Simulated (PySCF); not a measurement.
Cards and structures have been mixed up. Pair them.

Structures:
1. `C[C@@H](C#N)C[SiH2][SiH2][SiH2]F`
2. `C[Si@@H]1[SiH2]C[Si@@H]1CCl`
3. `COC1=C(F)OC=CO1`

Card P (geometry GFN2-xTB):
* Rotational constants A, B, C: 2.550, 1.611, 0.998 GHz
* Static isotropic polarisability (PBE0/def2-SVPD): 68.6 au
* Lowest triplet excitation (Tamm–Dancoff) (TDA PBE0/def2-SVPD): 3.24 eV
* HOMO energy (PBE0/def2-SVPD): -5.62 eV
* 13C chemical shifts (computed TMS as zero) by class (GIAO PBE0/pcSseg-1): 151.8 (1 C), 141.8 (1 C), 135.6 (1 C), 132.6 (1 C), 54.9 (1 C) ppm
* Lowest singlet excitation (TDDFT PBE0/def2-SVPD): 4.24 eV (292 nm, f = 0.002)
* Isotropic shieldings of nuclei other than C and H, by class (GIAO PBE0/pcSseg-1): 214 (1 O), 234 (1 O), 272 (1 O), 329 (1 F) ppm

Card Q (geometry GFN2-xTB):
* Rotational constants A, B, C: 2.215, 0.329, 0.309 GHz
* Point group: C1
* HOMO energy (PBE0/pcSseg-1): -8.41 eV
* Dipole moment (PBE0/pcSseg-1): 4.45 D
* 13C chemical shifts (computed TMS as zero) by class (GIAO PBE0/pcSseg-1): 127.7 (1 C), 26.3 (1 C), 25.2 (1 C), 20.5 (1 C) ppm
* Isotropic shieldings of nuclei other than C and H, by class (GIAO PBE0/pcSseg-1): -32 (1 N), 430 (1 F), 335 (1 Si), 422 (1 Si), 477 (1 Si) ppm

Card R (geometry GFN2-xTB):
- Rotational constants A, B, C: 1.736, 0.778, 0.609 GHz
- Static isotropic polarisability (CAM-B3LYP/def2-SVPD): 132.5 au
- Lowest singlet excitation (TDDFT CAM-B3LYP/def2-SVPD): 5.43 eV (228 nm, f = 0.002)
- 13C chemical shifts (computed TMS as zero) by class (GIAO PBE0/pcSseg-1): 32.9 (1 C), -4.3 (1 C), -6.0 (1 C) ppm
- HOMO energy (CAM-B3LYP/def2-SVPD): -8.68 eV

Species are written as SMILES; each is one conformer at its optimised geometry, gas phase, non-relativistic unless stated. Electronic properties by PySCF. NMR classes are plain means over equivalent atoms (diastereotopic ones count apart unless rotation or inversion swaps them), as if these changed places fast.

**Question.** Which card belongs to which structure?

**Answer.** P = 3, Q = 1, R = 2. What ties each card to its structure:
- 1 (card Q), C4H12FNSi3, monoisotopic mass 177.0 u, 9 heavy atoms: 4 C in 4 classes; the least shielded carbon (127.7 ppm) is a nitrile carbon; an asymmetric top with C = 0.309 GHz, the lowest such constant on the cards; dipole 4.45 D.
- 2 (card R), C3H11ClSi3, monoisotopic mass 166.0 u, 7 heavy atoms: 3 C in 3 classes; the least shielded carbon (32.9 ppm) is an sp3 C–Cl carbon; an asymmetric top with C = 0.609 GHz; polarisability 132.5 au for 88 electrons.
- 3 (card P), C5H5FO3, monoisotopic mass 132.0 u, 9 heavy atoms: 5 C in 5 classes; the least shielded carbon (151.8 ppm) is a vinylic C–F carbon; an asymmetric top with C = 0.998 GHz, the highest such constant on the cards; polarisability 68.6 au for 68 electrons.

Wall times: TDDFT PBE0/def2-SVPD (14 atoms), 45 s; PBE0/pcSseg-1 NMR shielding (3 runs, 14 to 21 atoms), 23 s to 4.4 min each; TDDFT CAM-B3LYP/def2-SVPD (18 atoms), 2.4 min. They ran on one thread of various AMD EPYC, Arm Neoverse and Intel Xeon processors. This isn't a like-for-like benchmark. The hosts were shared with other jobs.
